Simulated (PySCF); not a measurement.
Two structures, one formula

The two ends of one reaction step of CH₇BClN, closed shell (PBE0-D4/def2-TZVP).

A:

```xyz
11
angstrom
B -1.4762 -0.2357 0.0134
Cl 1.5399 -2.2713 1.1691
H -1.6774 -0.5882 -1.1120
H -2.2424 -0.4506 0.9054
H 0.6497 -1.3945 0.8293
N -0.2892 0.4279 0.3036
C 0.7220 0.8507 -0.6452
H -0.1385 0.7753 1.2399
H 0.7453 1.9399 -0.7386
H 1.7164 0.5099 -0.3442
H 0.4906 0.4246 -1.6208
```

B:

B1  (-1.116, -0.715, 0.207)
Cl2  (-0.388, -2.284, -0.473)
H3  (-1.755, -0.117, -0.622)
H4  (-1.687, -0.913, 1.250)
H5  (0.758, -0.324, 1.183)
N6  (0.154, 0.218, 0.568)
C7  (0.927, 0.702, -0.589)
H8  (-0.192, 1.004, 1.113)
H9  (0.265, 1.292, -1.219)
H10  (1.779, 1.303, -0.270)
H11  (1.267, -0.166, -1.151)
(Å)

PySCF 2.14 with density fitting (its default auxiliary sets; JK sets also for MP2 and CCSD(T)); basis: def2-TZVPP; cores frozen in the correlated methods. B3LYP uses VWN-RPA correlation.

Task: Which structure is lower at CCSD(T), and by how much? (An estimate is asked for; the value comes from the calculation.)

Result: By the calculation: B, by 0.703 eV (electronic energy, against the other). By their contacts, A is a complex of CH₆BN ([BH2][NH][CH3]) + HCl and B is CH₇BClN ([CH3][NH2][BH2][Cl]).

All methods give the same order:

```
   method  E(B) − E(A) (eV)
    SPW92            -0.893
   PBE-D4            -0.696
r2SCAN-D4            -0.737
  PBE0-D4            -0.781
 B3LYP-D4            -0.589
 BHLYP-D4            -0.666
  wB97M-V            -0.716
       HF            -0.539
      MP2            -0.765
     CCSD            -0.689
  CCSD(T)            -0.703
```

No T1 diagnostic of these runs exceeds 0.011.

Labels in which every atom is bracketed show which atoms are joined, not bond orders.

For scale, one of the runs: CCSD(T)/def2-TZVPP, 233 basis functions, launched by `OMP_NUM_THREADS=4 python run.py`. Time: 13 min of wall clock on 4 CPU threads of an Arm Neoverse V2; the host was shared. Peak host memory: 4.2 GiB.
